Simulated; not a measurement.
Reactions of ClGeH3O2 (`[OH][GeH]([OH])[Cl]`).

Isolated molecules relaxed with PBE0-D4/def2-TZVP; ΔE leaves out vibrations. CCSD(T)/CBS adds triple-zeta CCSD(T) − MP2 to the extrapolated MP2 energy (def2 sets, frozen cores). This one scheme is used for every species. DFT in def2-TZVPP. Elements past krypton have def2 core potentials. For Br, Ge, In, Mg outer-core shells are correlated without core-valence functions, which leaves a few kJ/mol of doubt a bond. Scalar relativity is left out up to krypton. Each species was taken in one conformer, which may not be the lowest.

| reaction | r2SCAN-D4 (kcal/mol) | ωB97X-V (kcal/mol) | PBE0-D4 (kcal/mol) | MP2/CBS(def2) (kcal/mol) |
| --- | --- | --- | --- | --- |
| `[OH][GeH]([OH])[Cl]` + `[SiH3][O][Mg][N]([SiH3])[SiH3]` → `[OH][Ge]([OH])([SiH3])[Cl]` + `[OH][Mg][N]([SiH3])[SiH3]` | 22.9 | 23.5 | 20.6 | 25.4 |
| `[OH][GeH]([OH])[Cl]` + `Cl[CH2][GeH]([Cl])[Cl]` → `[OH][GeH]([Cl])[Cl]` + `[OH][GeH]([Cl])[CH2]Cl` | 0.0 | 0.3 | 0.3 | 0.9 |
| `[OH][GeH]([OH])[Cl]` + `C[CH]([GeH3])Br` → `[OH][GeH]([OH])[GeH3]` + `CC(Cl)Br` | 26.0 | 26.5 | 25.0 | 28.1 |
| `[OH][GeH]([OH])[Cl]` + `[OH][Al-]1([Cl])[O]C(C(F)(F)F)=CC(C(F)(F)F)=[O+]1` → `[OH][GeH]([OH])[OH]` + `FC(F)(F)C1=CC(C(F)(F)F)=[O+][Al-]([Cl])([Cl])[O]1` | 1.8 | 1.1 | 1.6 | 0.7 |
| `[OH][GeH]([OH])[Cl]` + `C[Si](N)(O)Cl` → `[CH3][Ge]([OH])([OH])[Cl]` + `N[SiH](O)Cl` | 1.5 | 1.0 | 1.4 | -0.2 |
| `[OH][GeH]([OH])[Cl]` + `C[O][Al]([F])[SH]` → `C[O][GeH]([OH])[OH]` + `[F][Al]([SH])[Cl]` | 2.9 | 2.5 | 3.0 | 1.9 |
| `[OH][GeH]([OH])[Cl]` + `CNBO` → `C[NH][GeH]([OH])[Cl]` + `OBO` | 2.7 | 2.3 | 2.4 | 1.4 |
| `[OH][GeH]([OH])[Cl]` + `C[O][In]([CH3])[NH2]` → `C[O][GeH]([OH])[Cl]` + `[CH3][In]([NH2])[OH]` | -0.8 | -1.1 | -0.8 | -1.4 |
| `[OH][GeH]([OH])[Cl]` + `[CH3][In]([NH2])[Cl]` → `[OH][GeH]([Cl])[Cl]` + `[CH3][In]([NH2])[OH]` | 15.9 | 16.0 | 15.8 | 15.1 |
| `[OH][GeH]([OH])[Cl]` + `COC(C)(F)F` → `[CH3][GeH]([OH])[Cl]` + `COC(O)(F)F` | 9.2 | 9.3 | 8.0 | 11.0 |

Question: Give the CCSD(T)/CBS values in the same order. (Estimate.)

Answer: Computed: 24.7, 0.6, 27.0, 0.8, 0.1, 1.7, 1.4, -1.2, 15.3, 10.3 kcal/mol.

Largest T1 diagnostic: 0.015, for `[OH][Al-]1([Cl])[O]C(C(F)(F)F)=CC(C(F)(F)F)=[O+]1`.

Wall-clock times of runs on species here (5 to 18 atoms): PBE0-D4/def2-TZVPP single point (29 runs), 1.1 to 7 s each on 2 to 11 threads, plus one NVIDIA H100 GPU for 4 of the runs; wB97X-V/def2-TZVPP single point (29 runs), 2.9 to 15 s each on 2 to 11 threads, plus one NVIDIA H100 GPU for 4 of the runs; PBE0-D4/def2-TZVP relaxation (29 runs), 5.5 to 83 s each on 2 to 11 threads, plus one NVIDIA H100 GPU for 8 of the runs; PBE0-D4/def2-TZVP vibrational analysis (20 runs), 44 s to 3.6 min each on 2 to 4 threads, plus one NVIDIA H100 GPU for 2 of the runs. They ran on various AMD EPYC, Arm Neoverse and Intel Xeon processors (where recorded). Some hosts and some GPUs were shared, so the times are rough. The program was a development build.
